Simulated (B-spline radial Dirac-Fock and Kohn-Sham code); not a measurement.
**Form factor and incoherent scattering function of Bk⁵³⁺**

System: Bk⁵³⁺, 1s2 2s2 2p6 3s2 3p6 3d10 4s2 4p6 4d8.

Input file task.json (cfg lists n, l and occupation; rrms is the nuclear radius in fm):

```json
{"items": [{
  "Z": 97,
  "q": 53,
  "cfg": [[1, 0, 2], [2, 0, 2], [2, 1, 6], [3, 0, 2], [3, 1, 6], [3, 2, 10], [4, 0, 2], [4, 1, 6], [4, 2, 8]],
  "A": 247,
  "rrms": 5.8153,
  "do": ["scatter"],
  "s": [0.0, 0.05, 0.1, 0.15, 0.2, 0.25, 0.3, 0.35, 0.4, 0.45, 0.5, 0.6, 0.7, 0.8, 0.9, 1.0, 1.1, 1.2, 1.4, 1.6, 1.8, 2.0, 2.5, 3.0, 3.5, 4.0, 5.0, 6.0],
  "pz": [0, 0.1, 0.14, 0.2, 0.28, 0.39, 0.55, 0.78, 1.1, 1.5, 2.2, 3.1, 4.3, 6.1, 8.6, 12.0, 17.0, 24.0, 34.0, 48.0, 67.0],
  "hv_scatter": [5000, 17479.3, 20000, 30000, 50000, 100000, 200000, 500000]
}]}
```

Command: `python xray_run.py task.json out`

These are calculated numbers from a radial finite-basis atomic code; the model is Dirac-Fock densities. f₀ is the Fourier transform of the spherical electron density, S the Waller-Hartree incoherent function, and s = sin θ/λ.

```
s (Å⁻¹)      f₀       S
      0  44.000   0.000
   0.05  43.965   0.030
    0.1  43.859   0.118
   0.15  43.684   0.264
    0.2  43.441   0.466
   0.25  43.132   0.721
    0.3  42.759   1.027
   0.35  42.324   1.379
    0.4  41.832   1.775
   0.45  41.285   2.209
    0.5  40.688   2.678
    0.6  39.359   3.699
    0.7  37.881   4.804
    0.8  36.292   5.959
    0.9  34.630   7.135
      1  32.932   8.310
    1.1  31.231   9.467
    1.2  29.559  10.596
    1.4  26.397  12.750
    1.6  23.592  14.763
    1.8  21.209  16.645
      2  19.245  18.404
    2.5  15.792  22.245
      3  13.504  25.267
    3.5  11.598  27.620
      4   9.853  29.536
      5   7.113  32.577
      6   5.571  34.893
```

f₀ starts at the number of electrons, 44, and has fallen to half at s ≈ 1.73 Å⁻¹. The sum of ⟨r²⟩ over the electrons is 1.915 bohr².
